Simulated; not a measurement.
Calculated with an electronic-structure code (gas phase, PBE0-D4/def2-TZVP geometries, no zero-point term in ΔE). CCSD(T)/CBS adds triple-zeta CCSD(T) − MP2 to the extrapolated MP2 energy (def2 sets, frozen cores). DFT in def2-TZVPP. B3LYP here is the variant with VWN-RPA as its local correlation; programs differ in this. HSE06 is defined as in plane-wave codes. Elements past krypton have def2 core potentials. For Ga, Sn outer-core shells are correlated without core-valence functions, which leaves a few kJ/mol of doubt a bond. Scalar relativity is left out up to krypton.

Consider the redistribution: `[F][Sn]([F])([SiH3])[Cl]` + `[CH3][Ga]([CH3])[F]` → `[CH3][Ga]([F])[SiH3]` + `[CH3][Sn]([F])([F])[Cl]`.

```csv
level,ΔE (eV)
r2SCAN0-D4,0.18
HSE06-D4,0.16
CAM-B3LYP-D4,0.19
ωB97X-V,0.17
PBE,0.17
B3LYP,0.19
r2SCAN0,0.18
MP2/CBS(def2),0.21
```

Task: What does CCSD(T)/CBS give? (Best estimate.)

Result: The calculation gave: +0.17 eV. The listed levels differ from it by 0.01, -0.01, 0.02, 0.00, 0.00, 0.02, 0.01, 0.04 eV.

Largest T1 diagnostic among the species: 0.014.

Leaving LDA and LC-ωPBE aside and taking each functional with its dispersion term where it has one, the values, not all of them listed here, spread over 0.08 eV, from B97M-V to CAM-B3LYP-D4. LDA lies +0.04 eV from PBE without D4.

CCSD(T)/CBS has its own doubt, a few kJ/mol and more with outer-core shells, so smaller differences from it don't rank the levels.

Wall-clock times of runs on species here (8 to 10 atoms): HSE06-D4/def2-TZVPP single point (2 runs), 1.6 to 3.5 s each; PBE0-D4/def2-TZVP vibrational analysis (3 runs), 67 s to 2.5 min each. They ran on 4 threads of Arm Neoverse V1 (where recorded). Some hosts were shared, and the program was a development build.
